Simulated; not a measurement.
Ideal-gas functions of `[I][GaH][CH]1CO1` at 600 K and 1 bar, from a frequency run at PBE0-D4/def2-TZVP.

Molar mass 240.68 g/mol, point group C1 (symmetry number 1), electronic degeneracy 1, moments of inertia 164.622, 534.978, 666.814 u Å². Harmonic wavenumbers (cm⁻¹, unscaled): 52, 70, 211, 243, 268, 452, 542, 604, 866, 926, 946, 1091, 1168, 1174, 1268, 1337, 1516, 1999, 3098, 3105, 3190.

Use S(trans) = R[1.5 ln M + 2.5 ln T − 1.1517]; rotational temperatures θ = 24.2544 K / I; S(rot) = R[ln(√π/σ · √(T³/θAθBθC)) + 1.5]; for each mode x = 1.438777 ν̃/T, S = R[x/(eˣ − 1) − ln(1 − e⁻ˣ)] and H = RT x/(eˣ − 1); 1 cm⁻¹ = 0.0119627 kJ/mol; R = 8.31446 J/(mol·K).

Question: By hand: the entropy, in J/(mol·K).

Answer: Translation 191.8. Rotation: θ = 0.1473, 0.0453, 0.0364 K, giving 131.6. Vibration, mode by mode: 25.63, 23.16, 14.07, 12.92, 12.13, 8.04, 6.70, 5.93, 3.59, 3.20, 3.08, 2.35, 2.03, 2.00, 1.68, 1.47, 1.04, 0.40, 0.04, 0.04, 0.03, in all 129.5. Electronic 0.0. Sum 452.9 J/(mol·K).

Question: By hand: H − E and G − E in kJ/mol, counted from the electronic energy.

Answer: Zero-point energy ½ × 24126 × 0.0119627 = 144.3; thermal vibration 36.9; translation, rotation and pV give 4 RT = 20.0. H − E = 201.2 kJ/mol, and G − E = 201.2 − 600 × 452.9/1000 = -70.5 kJ/mol.

Vibration gives 29 % of the entropy, 48.8 J/(mol·K) of it from the modes under 150 cm⁻¹: soft modes count most, and the harmonic formula is weakest for them. The sum counts one conformer and one mirror image; others add a mixing term.

Wall-clock times of runs on this molecule (9 atoms): PBE0-D4/def2-TZVP relaxation, 1.8 min; PBE0-D4/def2-TZVP vibrational analysis, 3.2 min. They ran on 4 threads of Arm Neoverse V1. The hosts were shared with other jobs. The program was a development build.
